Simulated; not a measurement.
Frontier orbitals of C₆H₁₄Cl₂GeO₂ (`CC(C)[O][Ge]([Cl])([Cl])[O]C(C)C`).

Total charge 0; spin multiplicity 1. Correlated methods include outer-core shells of Ge, which these sets cover unevenly. Scalar relativity is left out up to krypton. Geometry: relaxed with PBE0-D4/def2-TZVP. It is one conformer, not always the lowest. Basis def2-TZVPP.

Orbital energies of one run (eV). Highest occupied ones, from the top: -6.72, -6.87, -7.23, -7.61, -7.65, -7.88, -8.07, -8.15, -8.66, -8.77, -8.92, -9.24, -9.42, -9.46. Empty: -1.79, 0.11, 0.64, 0.70, 0.88, 1.06.

**Question.** Which functional gave them?
A. BLYP
B. HSE06 (plane-wave form)
C. ωB97M-V
D. r2SCANh

**Answer.** A. HOMO energies: BLYP -6.72, r2SCANh -7.77, HSE06 -8.00, ωB97M-V -10.80 eV.

Wall-clock time of a run on this molecule: PBE0-D4/def2-TZVP relaxation, 19 s. It ran on one NVIDIA H100 GPU, with 11 threads of AMD EPYC 7R13. Shared host; development build.
